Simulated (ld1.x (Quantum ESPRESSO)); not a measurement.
# Transferability test, PAW potential for indium

In, PAW, made with ld1.x (Quantum ESPRESSO) 7.5 (PW91, scalar-relativistic). Core [Kr], reference 4d10 5s1.5 5p1.5. Waves: 5s (bound): rcut 1.45, rcutus 1.90 bohr; 5s channel at -0.25 Ry: rcut 1.45, rcutus 1.90 bohr; 5p (bound): rcut 2.10, rcutus 2.65 bohr; 5p channel at 3.1 Ry: rcut 2.10, rcutus 2.65 bohr; 4d (bound): rcut 1.35, rcutus 1.85 bohr; 4d channel at 0.1 Ry: rcut 1.35, rcutus 1.85 bohr. Local part: all-electron potential smoothed inside 1.45 bohr (lloc = -1). Core correction: a·sin(br)/r model core, default radius (ld1.x builds one for every PAW set, though the input has nlcc=.false.). Augmentation charge: PSQ, inside the norm-conserving radii.

Energies are relative to the spin-unpolarised reference configuration 4d10 5s1.5 5p1.5; without spin polarisation the order of configurations can differ from experiment. Not all tests gave a result: test run stopped at test 4 of 7 (negative rho).

```
valence configuration  charge  ΔE all-electron (eV)  error AE − PS (meV)
         4d10 5s2 5p1       0                -2.901                 +0.3
         4d10 5s2 5p0      +1                 2.518                 -0.6
         4d10 5s1 5p0      +2                21.842                 -8.5
```

ld1.x printed “convergence not achieved” for 1 of the counted tests; its residual had stalled under 1e-8, short of the target of 1e-14.

Note: ghost state, extra bound levels that the all-electron valence spectrum of the same l lacks: s at -108.8 eV. A true bound ghost makes a file unfit for plane-wave use.

Timing: the calculation behind this needed 2.8 s of wall time on one thread (processor not recorded).
